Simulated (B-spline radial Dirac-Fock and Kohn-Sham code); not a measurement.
Fr⁴⁺: non-radiative channels of the 4p3/2 vacancy

System: francium as Fr⁴⁺, configuration [Xe] 4f14 5d10 6s2 6p3.

Model: independent-particle rates on relativistic LDA orbitals of the hole state (multipoles up to L = 3, Coulomb Auger matrix elements, transition energies from Dirac-Fock). Program: a radial finite-basis atomic code. Kinetic energies are configuration averages from the vacuum level; the two-hole energies are estimated from single-hole states.

| transition | kinetic energy (eV) | width (meV) | share (%) |
| --- | --- | --- | --- |
| N3-N5O2 | – | 1130 | 13.2 |
| N3-N4O3 | 19.80 | 483 | 5.6 |
| N3-N5O3 | 51.22 | 1330 | 15.5 |
| N3-N4O5 | 111.8 | 248 | 2.9 |
| N3-N5O4 | 137.6 | 1090 | 12.7 |
| N3-N5O5 | 143.3 | 1310 | 15.3 |
| N3-N5P1 | 182.5 | 197 | 2.3 |
| N3-N7O1 | 277.5 | 171 | 2.0 |
| N3-N6O3 | 364.6 | 485 | 5.7 |
| N3-N7O3 | 372.0 | 591 | 6.9 |

A dash stands for an energy that rests on an unreliable hole state.

Coster-Kronig rates are the weakest part of this model and often come out 1.5 to 2.5 times too large. The listed channels hold 82 % of the non-radiative rate. Summed by principal shells, of 8.55 eV in all: NNO 87.1 %, NNP 6.9 %, NOO 4.1 %, NNN 1.4 %, NOP 0.5 %.

Values without a named source are computed, but for edge energies of neutral atoms, which are taken from tables.
